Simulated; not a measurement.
Program: an electronic-structure code.

input.yaml

```yaml
crystal:
  periodic: [false, false, false]
  atoms:
    - { symbol: Ge, position_ang: [0.326454, 0.0, -0.241595] }
    - { symbol: F, position_ang: [-0.058433, 0.0, 1.480606] }
    - { symbol: H, position_ang: [1.856533, 0.0, -0.310381] }
    - { symbol: H, position_ang: [-0.303425, 1.277311, -0.803291] }
    - { symbol: H, position_ang: [-0.303425, -1.277311, -0.803291] }
    - { symbol: Br, position_ang: [-3.353334, 0.0, 1.964503] }
    - { symbol: H, position_ang: [-1.910868, 0.0, 2.023148] }
basis:
  gaussian: { orbitals: def2-mTZVP }
hamiltonian:
  xc: pbe0
  dispersion: d4
neb:
  order_check: false
  images: 9
  f_tol: 0.05
  max_iterations: 8
  final_atoms:
    - { symbol: Ge, position_ang: [-0.34059894, 5.0e-08, -0.63142967] }
    - { symbol: F, position_ang: [-0.2128212, -0.00013725, 3.234454] }
    - { symbol: H, position_ang: [0.8358118, 3.18e-05, 0.34456647] }
    - { symbol: H, position_ang: [-0.40884234, 1.27018435, -1.48267331] }
    - { symbol: H, position_ang: [-0.40877123, -1.27018565, -1.48267775] }
    - { symbol: Br, position_ang: [-2.27300143, -3.161e-05, 0.68288339] }
    - { symbol: H, position_ang: [-0.93827465, 0.00013831, 2.64457588] }
  initial_path: idpp
  optimiser: cg
```

Command:

```bash
$ dft run input.yaml --threads 2 --pin off --max-ram 3072MiB --backend cpu --events-out ev --progress --plain --runs-dir out
```

Problem. What happens when this is run?

Solution. The input was rejected before any iteration.

```
Error: YAML parse error: error: line 30 column 14: unknown variant `cg`, expected one of quadratic_models, fire, lbfgs
  --> <input>:30:14
   |
28 |     - { symbol: H, position_ang: [-0.93827465, 0.00013831, 2.64457588] }
29 |   initial_path: idpp
30 |   optimiser: cg
   |              ^ unknown variant `cg`, expected one of quadratic_models, fire, lbfgs
```

The PBE0-D4/def2-mTZVP path search behind this (7 atoms in its input) lasted 0.02 s of wall time on 2 threads of Arm Neoverse V1. The host was shared, and the program was a development build.
